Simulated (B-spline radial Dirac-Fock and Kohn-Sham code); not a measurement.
# Db³⁰⁺: scattering cross sections and density moments

System: Db³⁰⁺ in the configuration [Xe] 4f14 5d7 (predicted ground configuration).

Method: configuration-average Dirac-Fock orbitals. Computed with a B-spline atomic structure program.

```
Sum of ⟨r⟩                          : 20.00 bohr
Sum of ⟨r²⟩                         : 8.640 bohr²
Sum of ⟨1/r⟩                        : 983.92 per bohr
Langevin diamagnetic susceptibility : -6.84 × 10⁻⁶ cm³/mol
Lamb shielding (α²/3)Σ⟨1/r⟩         : 17460 ppm
```

Coherent scattering is the Thomson cross section weighted by f₀², without anomalous dispersion; incoherent scattering is Klein-Nishina weighted by S. The Lamb formula is the non-relativistic shielding expression. Electron correlation is left out. A dash stands where the photon energy is too low for the impulse approximation behind that column.

```tsv
hν (keV)	coherent (b)	incoherent (b)	incoherent per electron (b)
1	3721	–	–
17.4793	1527	12.01	0.160
20	1326	13.53	0.180
30	813.2	18.14	0.242
50	403.8	23.60	0.315
200	42.36	26.55	0.354
500	8.111	20.67	0.276
1000	2.195	15.52	0.207
```

Incoherent scattering overtakes coherent scattering between 200 and 500 keV.
